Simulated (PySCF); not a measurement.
**Two-component Hartree-Fock for Md⁷²⁺ (mendelevium, charge +72)**

Start: [Ar] 3d10 4s1; 4s1/2 filled at m_j = +1/2. Calculated with PySCF 2.14 in an even-tempered Gaussian basis (15 s from 15 bohr⁻², ratio 2.8; 14 p from 20 bohr⁻², ratio 2.8; 8 d from 35 bohr⁻², ratio 2.8; 4 f from 75 bohr⁻², ratio 3): generalised Hartree-Fock with the X2C-1e Hamiltonian and a Gaussian nucleus; one run each with spin-orbit coupling (SO) switched off, then screened by Boettger's factors.

```json
{"spinor shell": "1s1/2", "electrons": "2", "ε, spin-free (eV)": "-151599.1", "ε, screened SO (eV)": "-151461.7", "weight of nominal j (screened SO)": "1.000", "rms radius, screened SO (bohr)": "0.0131"}
{"spinor shell": "2s1/2", "electrons": "2", "ε, spin-free (eV)": "-33558.9", "ε, screened SO (eV)": "-33517.4", "weight of nominal j (screened SO)": "1.000", "rms radius, screened SO (bohr)": "0.0533"}
{"spinor shell": "2p1/2", "electrons": "2", "ε, spin-free (eV)": "-27933.2", "ε, screened SO (eV)": "-32596.3", "weight of nominal j (screened SO)": "1.000", "rms radius, screened SO (bohr)": "0.0442"}
{"spinor shell": "2p3/2", "electrons": "4", "ε, spin-free (eV)": "-27933.2", "ε, screened SO (eV)": "-26412.6", "weight of nominal j (screened SO)": "1.000", "rms radius, screened SO (bohr)": "0.0549"}
{"spinor shell": "3s1/2", "electrons": "2", "ε, spin-free (eV)": "-12170.4", "ε, screened SO (eV)": "-12158.9", "weight of nominal j (screened SO)": "1.000", "rms radius, screened SO (bohr)": "0.135"}
{"spinor shell": "3p1/2", "electrons": "2", "ε, spin-free (eV)": "-10603.9", "ε, screened SO (eV)": "-11756.6", "weight of nominal j (screened SO)": "1.000", "rms radius, screened SO (bohr)": "0.127"}
{"spinor shell": "3d3/2", "electrons": "4", "ε, spin-free (eV)": "-9451.9", "ε, screened SO (eV)": "-9630.8", "weight of nominal j (screened SO)": "1.000", "rms radius, screened SO (bohr)": "0.126"}
{"spinor shell": "3d5/2", "electrons": "6", "ε, spin-free (eV)": "-9451.9", "ε, screened SO (eV)": "-9331.0", "weight of nominal j (screened SO)": "1.000", "rms radius, screened SO (bohr)": "0.130"}
{"spinor shell": "4s1/2", "electrons": "1", "ε, spin-free (eV)": "-5997.9", "ε, screened SO (eV)": "-5995.3", "weight of nominal j (screened SO)": "1.000", "rms radius, screened SO (bohr)": "0.277"}
```

(1) Where does 3p3/2 lie, and what is the 3p spin-orbit splitting (screened SO)?

```csv
quantity,spin-free,screened SO
E (hartree),-30622.84375,-30780.41841
M_J,1/2,1/2
⟨J²⟩,0.750,0.750
⟨L²⟩,0.000,0.270
⟨S²⟩,0.750,1.020
```

Each row is a mean over spinors that exchange with the open shell spreads, by up to 10.176 eV (1s1/2).

Breit and QED terms are absent; they matter most for the inner s and p1/2 levels.

Densities and radii are taken from the X2C orbitals without a picture-change correction, which distorts them close to the nucleus.

Without spin-orbit coupling the j labels of p, d and f shells carry no meaning; the spin-free column gives the mean over the occupied spinors of each nl shell.

## Answers

(1) At -10215.3 eV, 1541.3 eV above 3p1/2.
